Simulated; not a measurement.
`CBC1[SiH2][SiH2]1` + CH₃OH → `COC1[SiH2][SiH2]1` + `BC` at 700 K and 1 bar (substitution at a C–B bond).

Isolated molecules relaxed with PBE0-D4/def2-TZVP; ΔE leaves out vibrations. CBS: MP2 limit from def2 TZ/QZ plus the TZ coupled-cluster correction, frozen cores. This one scheme is used for every species. One conformer a species, not always the lowest.

| species | CCSD(T)/CBS energy (Eh) | H − E (kJ/mol) | S (J/(mol·K)) |
| --- | --- | --- | --- |
| `CBC1[SiH2][SiH2]1` | -684.44409 | 360.2 | 532.9 |
| CH₃OH | -115.61712 | 170.8 | 288.5 |
| `COC1[SiH2][SiH2]1` | -734.16550 | 332.6 | 496.3 |
| `BC` | -65.83255 | 189.6 | 311.0 |

H − E and S are ideal-gas, rigid-rotor, harmonic terms from PBE0-D4/def2-TZVP, for one conformer and one mirror image of each species. 1 Eh = 2625.50 kJ/mol, R = 8.31446 J/(mol·K).

Q: By hand: ΔE, ΔH, ΔS and ΔG.

A: ΔE = (-734.16550) + (-65.83255) − (-684.44409) − (-115.61712) = 0.06316 Eh = 165.8 kJ/mol. Δ(H − E) = 332.6 + 189.6 − 360.2 − 170.8 = -8.8, so ΔH = 157.0 kJ/mol. ΔS = 496.3 + 311.0 − 532.9 − 288.5 = -14.1 J/(mol·K). ΔG = 157.0 − 700 × (-14.1)/1000 = 166.9 kJ/mol.

Q: By hand: the equilibrium constant, and the temperature at which ΔG would vanish if ΔH and ΔS stayed fixed.

A: log₁₀ K = −ΔG/(RT ln 10) = -12.5. ΔH and −TΔS have one sign here, so there is no such temperature.

The number of gas molecules stays the same, so ΔS is small and ΔH decides. A doubt of 5 kJ/mol in ΔE shifts log₁₀ K by 0.4 here. Other conformers and mirror images would add mixing entropy, several J/(mol·K) or more a flexible species. Modes under 60 cm⁻¹, often nearly free rotors, make the harmonic entropy too high. These are equilibria of isolated gas molecules and say nothing of rates. Largest T1 diagnostic: 0.013 (customary marks: 0.02 for closed shells, 0.045 for open ones).

Wall-clock times of runs on species here (6 to 14 atoms): PBE0-D4/def2-TZVP relaxation (4 runs), 6 to 64 s each; PBE0-D4/def2-TZVP vibrational analysis (4 runs), 29 s to 3.6 min each. They ran on 2 to 4 threads of Arm Neoverse V2 or Intel Xeon 6975P-C (where recorded). Some hosts were shared, so the times are rough. The program was a development build.
